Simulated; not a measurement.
MnCl tetracyanoporphyrin (C24H8ClMnN8). Total charge 0; quintet. Geometry r2SCAN-D4/def2-SVP, basis def2-SVP.

```json
{"run": "A", "HOMO (eV)": "-5.18", "LUMO (eV)": "-4.61"}
{"run": "B", "HOMO (eV)": "-6.00", "LUMO (eV)": "-5.05"}
{"run": "C", "HOMO (eV)": "-6.95", "LUMO (eV)": "-4.32"}
{"run": "D", "HOMO (eV)": "-5.46", "LUMO (eV)": "-4.72"}
{"run": "E", "HOMO (eV)": "-5.94", "LUMO (eV)": "-4.95"}
{"run": "F", "HOMO (eV)": "-6.59", "LUMO (eV)": "-4.63"}
```

HSE06 is defined as in plane-wave codes, on full-range PBE exchange. Single mean-field runs in def2-SVP are fitted with def2-universal-jkfit.

HOMO and LUMO are taken over both spins.

**Question.** The runs used B97M-V, BLYP, HSE06, PBE, PBE0, r2SCAN. Estimate which is which.

**Answer.** A BLYP (0 % exact exchange); B B97M-V (0 % exact exchange); C PBE0 (25 % exact exchange); D PBE (0 % exact exchange); E r2SCAN (0 % exact exchange); F HSE06 (range-separated). Exact exchange lowers occupied and raises empty levels; among semilocal functionals meta-GGAs tend to open the gap a little, and such runs are hard to tell apart. The gap grows from 0.58 eV (BLYP) to 2.63 eV (PBE0).

Cost: 6 timed runs behind this (inputs of 42 atoms) needed 6 to 12 s of wall time each (median 9.8 s), on one NVIDIA H100 GPU, with 2 threads of AMD EPYC 7R13. For example: r2SCAN-D4/def2-SVP single point, 12 s; B97M-V/def2-SVP single point, 12 s. Each time covers all that its run computed. The hosts and some GPUs were shared, and the program was a development build.
